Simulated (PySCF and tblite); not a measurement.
Results of a calculation; reference values are marked as such.
**Rotation: stationary points, barriers and rates**

System: C5H8OS, numbered as in [CH3:1][C:2](=[O:3])/[CH:4]=[C:5](\[CH3:6])[SH:7].

Motion: rotation about the C2–C4 bond (torsion C1–C2–C4–C5 from -180° to -28°, rising). Geometries: GFN2-xTB; energies: BP86/pcSseg-1 + D3(BJ); zero-point and thermal terms from GFN2-xTB harmonic modes (soft modes blended into free rotors). Rates follow Eyring's equation with the number of equivalent paths and no tunnelling. Run with tblite and PySCF.

```json
{"point": "start", "symmetry": "Cs", "E(GFN2) kcal/mol": "0.0", "E(DFT) kcal/mol": "0.0", "ZPE change kcal/mol": "0.00", "lowest mode cm⁻¹": "59", "dipole D": "2.09"}
{"point": "saddle", "symmetry": "C1", "E(GFN2) kcal/mol": "6.6", "E(DFT) kcal/mol": "9.0", "ZPE change kcal/mol": "-0.61", "lowest mode cm⁻¹": "58i", "dipole D": "3.00"}
{"point": "end", "symmetry": "C1", "E(GFN2) kcal/mol": "5.7", "E(DFT) kcal/mol": "5.1", "ZPE change kcal/mol": "0.01", "lowest mode cm⁻¹": "36", "dipole D": "4.64"}
```

- Electronic barrier: 9.0 kcal/mol
- Barrier with zero-point energy: 8.4 kcal/mol
- ΔH‡ (298 K): 8.1 kcal/mol
- ΔS‡ (298 K, symmetry apart): -1.7 cal/(mol K)
- Paths: 2 equivalent paths
- End point: a different minimum
- Mean lifetime of the start against this motion at 298 K: 160 ns
- Cost: 110 s on 1 thread of Arm Neoverse V1, shared host (rough), peak memory 0.63 GiB, launched as `OMP_NUM_THREADS=1 python ens_run.py task.json out`

```csv
T/K,ΔG‡ kcal/mol,k s⁻¹,ΔG kcal/mol,k back s⁻¹
150,8.4,3.3,5.1,4.2×10⁷
200,8.5,4630,5.1,8.3×10⁸
250,8.5,3.7×10⁵,5.1,5.1×10⁹
298,8.6,6.3×10⁶,5.1,1.7×10¹⁰
350,8.7,5.7×10⁷,5.1,4.3×10¹⁰
400,8.7,2.8×10⁸,5.1,8.4×10¹⁰
500,8.9,2.6×10⁹,5.1,2.2×10¹¹
```

ΔG and ΔG‡ leave out symmetry numbers and mirror images; rates count paths: 2 out, 1 back.
